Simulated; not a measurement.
Reactions of `[NH2][Zn][O][SiH3]`.

Calculated with an electronic-structure code (gas phase, PBE0-D4/def2-TZVP geometries, no zero-point term in ΔE). CBS: MP2 limit from def2 TZ/QZ plus the TZ coupled-cluster correction, frozen cores. This one scheme is used for every species. Functionals use def2-TZVPP. B3LYP here is the variant with VWN-RPA as its local correlation; programs differ in this. Elements past krypton have def2 core potentials. For In outer-core shells are correlated without core-valence functions, which leaves a few kJ/mol of doubt a bond. Scalar relativity is left out up to krypton. One conformer a species, not always the lowest.

```
                                                               reaction  ωB97M-V (kJ/mol)  B3LYP-D4 (kJ/mol)  PBE0-D4 (kJ/mol)  B97M-V (kJ/mol)  CCSD(T)/CBS(def2) (kJ/mol)
            `[NH2][Zn][O][SiH3]` + `OCF` → `[NH2][Zn][O]CF` + `O[SiH3]`                 8                 11                11                9                          10
               `[NH2][Zn][O][SiH3]` + H₂S → `[NH2][Zn][SH]` + `O[SiH3]`               -37                -33               -42              -32                         -33
`[NH2][Zn][O][SiH3]` + `[CH3][InH2]` → `[SiH3][InH2]` + `C[O][Zn][NH2]`               166                158               148              161                         172
                   `[NH2][Zn][O][SiH3]` + H₂ → `[NH2][ZnH]` + `O[SiH3]`                33                 37                31               31                          46
                      `[NH2][Zn][O][SiH3]` → `[NH2][Zn][OH]` + `[SiH2]`               339                340               347              341                         345
             `[NH2][Zn][O][SiH3]` + CH₃OH → `C[O][Zn][NH2]` + `O[SiH3]`                33                 31                32               32                          35
```

Largest T1 diagnostic: 0.017, for `[NH2][Zn][OH]`.

Wall-clock times of runs on species here (2 to 9 atoms): PBE0-D4/def2-TZVPP single point (14 runs), 0.05 to 4.4 s each on 2 to 4 threads; B97M-V/def2-TZVPP single point (14 runs), 0.15 to 12 s each on 2 to 4 threads; CCSD(T)/def2-TZVPP single point (8 runs), 0.1 to 36 s each on 2 threads; PBE0-D4/def2-TZVP vibrational analysis (14 runs), 0.15 s to 1.9 min each on 2 to 4 threads, plus one NVIDIA H100 GPU for one of the runs. They ran on various AMD EPYC and Arm Neoverse processors (where recorded). Some hosts and some GPUs were shared, and the program was a development build.
